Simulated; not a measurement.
Np, 93 electrons, occupied as [Rn] 5f5 7s2 (not the ground configuration). Method: Dirac Kohn-Sham, PBE, spin-unpolarised, spherical densities, point nucleus; open shells are shared between the two j in proportion to 2j + 1; computed with a radial shooting solver on a logarithmic mesh with Libxc functionals.

Normalised radial functions P(r) = r R(r) (large component), r in bohr:

r	6s1/2	5f7/2
0.002685	0.1147	0.0000
0.003697	0.1267	0.0000
0.005132	0.1311	0.0000
0.007068	0.1212	0.0000
0.009733	0.0893	0.0001
0.0134	0.0293	0.0003
0.01846	-0.0568	0.0010
0.02562	-0.1500	0.0030
0.03529	-0.1964	0.0086
0.0486	-0.1357	0.0232
0.06692	0.0498	0.0572
0.0929	0.2496	0.1276
0.1279	0.2172	0.2386
0.1762	-0.1191	0.3632
0.2426	-0.3834	0.4132
0.3341	-0.0961	0.2739
0.4638	0.4749	-0.0944
0.6388	0.4048	-0.5306
0.8797	-0.3861	-0.8108
1.211	-0.9752	-0.8242
1.682	-0.8341	-0.6467
2.316	-0.3820	-0.4246
3.189	-0.0961	-0.2458
4.392	-0.0122	-0.1314
6.048	-0.0006	-0.0630
8.396	0.0000	-0.0253
11.56	0.0000	-0.0081

6s1/2: eigenvalue -46.983 eV, 5 radial nodes at r = 0.0151, 0.0622, 0.160, 0.352, 0.764 bohr, <r> = 1.45 bohr, 90 % of the charge inside 2.07 bohr. 5f7/2: eigenvalue -0.963 eV, 1 radial node at r = 0.432 bohr, <r> = 1.59 bohr, 90 % of the charge inside 2.71 bohr.

The calculation behind this needed 0.31 s (wall time) on one thread (processor not recorded).
